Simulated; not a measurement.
Effect of the nuclear size on neutral rutherfordium, [Rn] 5f14 6d2 7s2. Method: Dirac Kohn-Sham, BLYP, spin-unpolarised, spherical densities, finite nucleus; open shells are shared between the two j in proportion to 2j + 1; Fermi nuclear charge, rms radius 5.95 fm; computed with a radial shooting solver on a logarithmic mesh with Libxc functionals. The rms radius is varied about that value; shifts are against it.

rms radius (fm),total energy shift (eV),density at nucleus (e/bohr^3),1s1/2 shift (meV),2s1/2 shift (meV),6s1/2 shift (meV),6p1/2 shift (meV),7s1/2 shift (meV),7p1/2 (empty) shift (meV),6d5/2 shift (meV)
5.2388,-270,1.896e+07,-100000,-19300,-73.4,-3.90,-5.42,0.738,2.68
5.5901,-138,1.804e+07,-51200,-9900,-37.6,-2.00,-2.77,0.378,1.37
5.9532,0,1.719e+07,0.000,0.000,0.000,0.000,0.000,0.000,0.000
6.4711,201,1.613e+07,74400,14400,54.5,2.93,4.02,-0.547,-2.00
7.0545,432,1.51e+07,160000,30900,117,6.33,8.63,-1.17,-4.29

Slopes of the eigenvalues against <r^2> in GHz/fm^2, as finite differences over the two radii next to the reference (eigenvalue slopes, not the field-shift constants of lines): 1s1/2 2860000, 2s1/2 552000, 6s1/2 2090, 6p1/2 112, 7s1/2 155, 7p1/2 (empty) -21.0, 6d5/2 -76.7.

Run times: 5 timed runs behind this took 0.32 s of wall time each, on one thread (processor not recorded).
